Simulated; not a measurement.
Gas-phase electronic energies from the program, PBE0-D4/def2-TZVP geometries. CCSD(T)/CBS is the MP2 limit (def2-TZVPP, def2-QZVPP) plus CCSD(T) − MP2 in def2-TZVPP, frozen cores. This one scheme is used for every species. Functionals use def2-TZVPP. Each species was taken in one conformer, which may not be the lowest.

Consider the ligand exchange at the Si–C bond: `CC[SiH2]P` + NH₃ → `N[SiH2]P` + ethane.

```json
{"level": "ωB97M-V", "ΔE (kJ/mol)": "-49.5"}
{"level": "CCSD/def2-SVP", "ΔE (kJ/mol)": "-48.5"}
```

Problem. What does CCSD(T)/CBS give? (An estimate is asked.)

Solution. The program gave: -47.6 kJ/mol. The listed levels differ from it by -1.9, -0.9 kJ/mol.

Problem. What do rigid-rotor, harmonic-oscillator terms from PBE0-D4/def2-TZVP frequencies (298.15 K, 1 bar) make of the CCSD(T)/CBS value? (An estimate is asked.)

Solution. Computed: ΔZPE = +0.9 kJ/mol, ΔH = -48.0 kJ/mol, ΔS = 7 J/(mol·K), ΔG = -50.0 kJ/mol.

Largest T1 diagnostic among the species: 0.012.

In def2-TZVPP, CCSD(T) changes the Hartree–Fock value by +19.1 kJ/mol (the triples alone add +2.9 kJ/mol) and MP2 changes it by +18.4 kJ/mol. From BLYP to BHLYP (50 % exact exchange), in def2-TZVPP and without D4, ΔE moves by −3.9 kJ/mol. Leaving LDA and LC-ωPBE aside and taking each functional with its dispersion term where it has one, the values, not all of them listed here, spread over 14.1 kJ/mol, from B2PLYP to revPBE-D4.

CCSD(T)/CBS has its own doubt, a few kJ/mol and more with outer-core shells, so smaller differences from it don't rank the levels.

Wall-clock times of runs on species here (4 to 13 atoms): CCSD(T)/def2-SVP single point (4 runs), 0.5 to 3.8 s each on 2 to 4 threads; LC-wPBE/def2-TZVPP single point (3 runs), 0.75 to 2.7 s each on 2 to 4 threads; PBE0-D4/def2-TZVP relaxation (4 runs), 2.4 to 28 s each on 2 to 4 threads; CCSD(T)/def2-QZVPP single point (2 runs), 10 s to 4.8 min each on 2 threads. They ran on AMD EPYC 7R13 or Arm Neoverse V2 (where recorded). Some hosts were shared, and the program was a development build.
